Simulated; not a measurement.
Reaction (isomerisation): `CBC(C)N` → `CNB(C)C`

Gas-phase electronic energies from the program, PBE0-D4/def2-TZVP geometries. CBS: MP2 limit from def2 TZ/QZ plus the TZ coupled-cluster correction, frozen cores. DFT in def2-TZVPP. One conformer a species, not always the lowest.

`CBC(C)N`:

Z-matrix (Å, degrees):
```
C
B 1 1.555
H 1 1.091 2 114.4
H 1 1.102 2 106.2 3 116.2
H 1 1.093 2 113.3 3 -127.4
C 2 1.566 1 123.6 3 157.8
H 2 1.203 1 120.3 3 -26.0
N 6 1.458 2 114.5 1 -5.3
C 6 1.529 2 110.7 1 -129.3
H 6 1.112 2 103.3 1 117.5
H 8 1.013 6 111.0 2 172.7
H 8 1.012 6 111.5 2 53.2
H 9 1.093 6 110.7 2 65.3
H 9 1.092 6 111.3 2 -55.7
H 9 1.095 6 110.7 2 -175.7
```

`CNB(C)C`:

```xyz
15

C     1.650   -0.452    1.261
N     0.278   -0.596    0.843
B    -0.407    0.029   -0.206
C     0.277    1.074   -1.170
C    -1.928   -0.343   -0.424
H     1.721   -0.112    2.300
H     2.198   -1.397    1.179
H     2.156    0.281    0.636
H    -0.242   -1.253    1.404
H     1.315    1.327   -0.947
H    -0.295    2.008   -1.179
H     0.245    0.702   -2.200
H    -2.316   -1.079    0.287
H    -2.091   -0.739   -1.432
H    -2.560    0.550   -0.352
```

| level | ΔE (kcal/mol) | difference from CCSD(T)/CBS |
| --- | --- | --- |
| r2SCAN-D4 | -44.7 | -0.9 |
| PBE0-D4 | -44.3 | -0.5 |
| ωB97M-V | -43.9 | -0.1 |
| B2PLYP | -45.0 | -1.2 |
| r2SCAN | -44.7 | -0.9 |
| SCS-MP2/def2-TZVPP | -43.9 | -0.1 |
| CCSD(T)/def2-TZVPP | -44.1 | -0.3 |
| HF/def2-QZVPP | -43.0 | 0.8 |
| MP2/def2-QZVPP | -44.3 | -0.5 |
| MP2/CBS(def2) | -44.2 | -0.4 |
| CCSD(T)/CBS | -43.8 | 0 |

Largest T1 diagnostic among the species: 0.011.

In def2-TZVPP, CCSD(T) changes the Hartree–Fock value by −1.1 kcal/mol (the triples alone add −0.2 kcal/mol) and MP2 changes it by −1.5 kcal/mol.

CCSD(T)/CBS has its own doubt, a few kJ/mol and more with outer-core shells, so smaller differences from it don't rank the levels.

Wall-clock times of runs on species here (15 atoms): PBE0-D4/def2-TZVPP single point (2 runs), 3.4 s each; r2SCAN-D4/def2-TZVPP single point (2 runs), 6 s each; wB97M-V/def2-TZVPP single point (2 runs), 14 s each; MP2/def2-QZVPP single point (2 runs), 35 to 38 s each; PBE0-D4/def2-TZVP vibrational analysis, 3.6 min; CCSD(T)/def2-TZVPP single point (2 runs), 15 min each. They ran on 4 threads of Arm Neoverse V1 or Arm Neoverse V2. The hosts were shared, so the times are rough. The program was a development build.
